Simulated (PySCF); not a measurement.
Method: M06-2X/def2-TZVP // PBE0-D3(BJ)/def2-TZVP (PySCF 2.14.0). Gas-phase values, no solvent. One relaxed conformer stands for a flexible species; it need not be the lowest. Excitations are Tamm–Dancoff values on a coarser integration grid. The basis has no diffuse functions, so Rydberg states are missing or too high.

Reference species (SMILES): `[SiH]([SiH3])([SiH3])O` (H–O–Si–Si torsion 57°) (neutral, multiplicity 1).

| Item | Value |
|---|---|
| HOMO | -8.60 eV |
| S1 oscillator strength | 0.037 |
| HOMO–LUMO gap | 8.62 eV |
| S1–T1 gap (TDA) | 0.58 eV |

Changed species: `[SiH3]O[SiH2][SiH3]` (Si–O–Si–Si torsion 9°).

Give the shifts of the HOMO, S1 oscillator strength, HOMO–LUMO gap and S1–T1 gap (TDA).

the HOMO falls by 0.44 eV, to -9.04 eV; the S1 oscillator strength decreases by 0.016, to 0.021; the HOMO–LUMO gap rises by 0.64 eV, to 9.26 eV; the S1–T1 gap (TDA) increases by 0.05 eV, to 0.63 eV.
